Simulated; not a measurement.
Molecule: InF, charge 0, multiplicity 3. SMILES: [In][F]
Geometry: optimised at B3LYP-D3(BJ)/def2-TZVP.

Property: vertical ionisation energy (to the doublet state of charge +1; each state is the SCF solution reached for its spin), in eV. Correlated levels leave the core frozen; radicals and triplets are spin-unrestricted; no spin-orbit term is included. Frozen are the shells of the preceding noble gas and the d and f shells that filled before the atom's block. Past Kr the def2 sets carry scalar-relativistic core potentials. Basis-set limits of correlation are two-point, X^-3; Hartree-Fock from the larger set.

```
level                                 program  vertical ionisation energy (eV)
------------------------------------  -------  -------------------------------
HF/def2-QZVPPD                        unnamed                                …
r2SCAN/def2-TZVPD                     unnamed                             6.29
BHLYP/def2-TZVPD                      unnamed                                …
CAM-B3LYP/def2-TZVPD                  unnamed                             6.29
wB97X-V/def2-TZVPD                    unnamed                                …
B2PLYP/def2-TZVPD                     unnamed                                …
MP2/def2-SVPD                         unnamed                             6.21
MP2/CBS(def2-TZVPPD,def2-QZVPPD)      unnamed                             6.24
RI-MP2/def2-QZVPPD                    unnamed                             6.23
RI-MP2/CBS(def2-TZVPPD,def2-QZVPPD)   unnamed                             6.24
SCS-MP2/def2-QZVPPD                   unnamed                             6.18
CCSD/def2-SVPD                        unnamed                                …
CCSD(T)/def2-TZVPPD                   unnamed                             6.21
CCSD(T)/def2-QZVPPD                   unnamed                             6.23
CCSD(T)/CBS(def2-TZVPPD,def2-QZVPPD)  unnamed                             6.24
```

Question: What belongs in the gaps?

Answer: 
- HF/def2-QZVPPD, vertical ionisation energy (eV): 6.17
- BHLYP/def2-TZVPD, vertical ionisation energy (eV): 6.20
- wB97X-V/def2-TZVPD, vertical ionisation energy (eV): 6.15
- B2PLYP/def2-TZVPD, vertical ionisation energy (eV): 6.16
- CCSD/def2-SVPD, vertical ionisation energy (eV): 6.22
